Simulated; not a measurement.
Task: These are the eigenvalues of the occupied orbitals of an atom or ion with whole-number occupations (eV). Calculated with a radial shooting solver on a logarithmic mesh with Libxc functionals: Dirac Kohn-Sham, LDA (Slater exchange, Perdew-Wang correlation), spin-unpolarised, spherical densities, finite nucleus; Fermi nuclear charge, rms radius of each element as measured or else 0.836 A^(1/3) + 0.57 fm.

orbital  eigenvalue
1s1/2     -153765.6
2s1/2     -30541.64
2p1/2     -29652.76
2p3/2     -22830.10
3s1/2     -8435.157
3p1/2     -8013.694
3p3/2     -6395.001
3d3/2     -5730.275
3d5/2     -5426.634
4s1/2     -2723.870
4p1/2     -2524.707
4p3/2     -2075.906
4d3/2     -1761.734
4d5/2     -1683.146
4f5/2     -1270.300
4f7/2     -1247.861
5s1/2     -1077.355
5p1/2     -991.0302
5p3/2     -860.3363
5d3/2     -729.4877
5d5/2     -707.9984
5f5/2     -549.5129
5f7/2     -544.2593
6f5/2     -332.9164
6f7/2     -330.7164

Which element is it, and in what charge state? The configuration may be excited. Open shells, if any, are shared by 2j + 1.

Result: Z = 103, lawrencium, charge +24: Lr24+ in [Xe] 4f14 5d9 5f1 6f1. The list shows which subshells hold electrons but not how many an open one holds; the 1s level, -5650.8 hartree, gives Z - s = 106.3 by -(Z - s)^2/2, which with screening and relativity narrows Z to a few neighbours, and the depths of the outer levels then fix element, charge and occupations together.

Cost: the calculation behind this took 0.21 s of wall time on one thread (processor not recorded).
